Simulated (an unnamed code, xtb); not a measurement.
## Two structures of C2H5LiO

We compare I, a singlet given by its coordinates, with II, a singlet given by its coordinates. Both are isolated molecules in the gas phase, relaxed with r2SCAN-D4/def2-SVP.

I (Å):

| atom | x (Å) | y (Å) | z (Å) |
| --- | --- | --- | --- |
| C | -1.7734 | -0.3406 | -0.8189 |
| C | -1.6449 | -1.7074 | -0.2508 |
| Li | -2.7360 | 2.1379 | -1.4098 |
| O | -2.7225 | 0.3967 | -0.5982 |
| H | -1.6383 | 2.8418 | -2.3983 |
| H | -0.9472 | 0.0150 | -1.4822 |
| H | -0.7033 | -1.7736 | 0.3207 |
| H | -1.5464 | -2.4331 | -1.0764 |
| H | -2.5028 | -1.9598 | 0.3857 |

Close contacts (Å): C1–C2 1.49, C1–O4 1.22, Li3–O4 1.92, C1–H6 1.12, C2–H7 1.10, C2–H8 1.10, C2–H9 1.10, Li3–H5 1.64.

II (Å):

```
atom    x (Å)    y (Å)    z (Å)
   C   0.5316  -1.0006   1.6987
   C  -0.3103  -0.0031   1.3911
  Li   1.3042  -0.0925  -0.3950
   O   1.4028  -0.4781  -1.9190
   H  -0.3071   0.9433   1.9436
   H   1.4804  -0.6977  -2.8458
   H  -1.0487  -0.1058   0.5862
   H   0.5110  -1.9540   1.1562
   H   1.2569  -0.9100   2.5151
```

Close contacts (Å): C1–C2 1.34, C1–Li3 2.41, C2–Li3 2.41, Li3–O4 1.58, C1–H8 1.10, C1–H9 1.10, C2–H5 1.10, C2–H7 1.10, O4–H6 0.96.

Estimate which is lower in electronic energy at CCSD(T)/def2-TZVP, and by roughly how much.

The CCSD(T)/def2-TZVP calculation puts structure II lower, by 1.237 eV.

Level by level:

| level | geometry | E(II) − E(I) (eV) | departure from the last row (eV) | job, with rough time for the two |
| --- | --- | --- | --- | --- |
| GFN2-xTB | GFN2-xTB | +0.358 | +1.595 | optimisation |
| HF/STO-3G | GFN2-xTB | −0.123 | +1.114 | single point, 0.32 s |
| r2SCAN-D4/def2-SVP//GFN2-xTB | GFN2-xTB | −1.207 | +0.031 | single point, 4.4 s |
| r2SCAN-D4/def2-SVP | r2SCAN-D4/def2-SVP | −0.816 | +0.421 | optimisation, 2.4 min |
| HF/def2-TZVP | r2SCAN-D4/def2-SVP | −0.860 | +0.377 | part of the CCSD(T) run |
| MP2/def2-TZVP | r2SCAN-D4/def2-SVP | −1.328 | −0.091 | part of the CCSD(T) run |
| CCSD(T)/def2-TZVP | r2SCAN-D4/def2-SVP | −1.237 |  | single point, 70 s |

GFN2-xTB puts the two in the other order. The largest departure from CCSD(T)/def2-TZVP is that of GFN2-xTB, 1.595 eV.

With harmonic frequencies from r2SCAN-D4/def2-SVP (ideal gas, rigid rotor, one conformer each, 298.15 K, 1 atm): on the last row, ΔE + ΔZPE = −1.110 eV. A mode under 50 cm⁻¹ makes harmonic enthalpies and free energies unreliable, so none is given.

The correlated steps freeze 3 core orbitals; the last core shell of Li is correlated, in a basis made for valence electrons. Run with the unnamed code, xtb 6.7.1; the last row on 1 thread of Arm Neoverse V2 on a shared host.

Wall-clock times with 9 atoms in the input: unnamed code (10 runs), 0.12 s to 2 min each. They ran on one thread of Arm Neoverse V2. Each time covers all that its run computed. The machines were shared, and the unnamed code was a development build.
